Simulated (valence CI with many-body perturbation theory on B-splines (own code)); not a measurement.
# From CI to CI+MBPT in Bh¹⁰⁰⁺

Calculated by valence CI with perturbative core correlation (CI+MBPT): five valence electrons over a frozen Dirac-Fock core [He], a basis of 9 s, 9 p, 8 d, 6 f, 3 g, 1 h functions for each j, with the one-electron correlation potential Σ1, the two-electron term Σ2, the three-electron term Σ3, Breit, model QED; selected CI, second order for the rest (own B-spline code, finite nucleus).

No measured spectrum was set against this ion. As an estimate, large intervals hold to a few tenths of a per cent, small ones and those within an open d or f shell to about a per cent. Among the levels kept, up to 1500 cm⁻¹ of a level comes from second order outside the variational space, and about a tenth of that is noise between levels of different J, which matters for small intervals.

Each rung adds one term. CI alone is the Dirac-Coulomb CI over the frozen core; QED comes last and gives the full result, which names the levels. Energies are above (2s^2 2p1/2^2 2p3/2) J=3/2 on the same rung, in eV.

Levels are named by their leading jj configuration (3d3/2^4 stands for four electrons in 3d with j = 3/2), which in mixed levels can hold well under half, so a name can repeat and another be missing. Letters in brackets count levels of one name in rising energy.

```
                       Level  CI alone
  (2s^2 2p1/2 2p3/2^2) J=3/2      8737
  (2s^2 2p1/2 2p3/2^2) J=5/2      8783
  (2s^2 2p1/2 2p3/2^2) J=1/2      8847
  (2s 2p1/2^2 2p3/2^2) J=5/2      9373
  (2s 2p1/2^2 2p3/2^2) J=1/2      9525
  (2s 2p1/2^2 2p3/2^2) J=3/2      9546
        (2s^2 2p3/2^3) J=3/2     17635
     (2s^2 2p1/2^2 3s) J=1/2     17671
  (2s^2 2p1/2^2 3p1/2) J=1/2     17858
(2s 2p1/2 2p3/2^3) J=3/2 [a]     18157
    (2s 2p1/2 2p3/2^3) J=5/2     18235
(2s 2p1/2 2p3/2^3) J=3/2 [b]     18350
    (2s 2p1/2 2p3/2^3) J=1/2     18335
     (2p1/2^2 2p3/2^3) J=3/2     19020
  (2s^2 2p1/2^2 3p3/2) J=3/2     20447
  (2s^2 2p1/2^2 3d3/2) J=3/2     20587
```

Task: What do these energies become with core correlation, Breit and QED?

Result: (2s^2 2p1/2 2p3/2^2) J=3/2 8627 (-109.4); (2s^2 2p1/2 2p3/2^2) J=5/2 8642 (-141.4); (2s^2 2p1/2 2p3/2^2) J=1/2 8747 (-99.7); (2s 2p1/2^2 2p3/2^2) J=5/2 9247 (-125.6); (2s 2p1/2^2 2p3/2^2) J=1/2 9435 (-89.7); (2s 2p1/2^2 2p3/2^2) J=3/2 9438 (-108.2); (2s^2 2p3/2^3) J=3/2 17427 (-207.8); (2s^2 2p1/2^2 3s) J=1/2 17663 (-7.3); (2s^2 2p1/2^2 3p1/2) J=1/2 17852 (-5.9); (2s 2p1/2 2p3/2^3) J=3/2 [a] 17946 (-210.6); (2s 2p1/2 2p3/2^3) J=5/2 17985 (-249.9); (2s 2p1/2 2p3/2^3) J=3/2 [b] 18123 (-226.8); (2s 2p1/2 2p3/2^3) J=1/2 18125 (-210.6); (2p1/2^2 2p3/2^3) J=3/2 18810 (-209.9); (2s^2 2p1/2^2 3p3/2) J=3/2 20410 (-36.7); (2s^2 2p1/2^2 3d3/2) J=3/2 20547 (-39.6).

Task: How does the ionisation energy move along the ladder, and which term matters most?

Result: CI alone 36852, + Σ1 36853, + Σ2 36853, + Σ3 36853, + Breit 36815, + QED 36800 eV. The largest step is Breit, -38 eV. NIST lists 36800 ± 500 eV (theoretical).

The run behind this took 4.7 min of wall time on one thread of Intel Xeon Platinum 8259CL (Skylake/Cascade Lake). The host was shared with other jobs, which can slow a run.
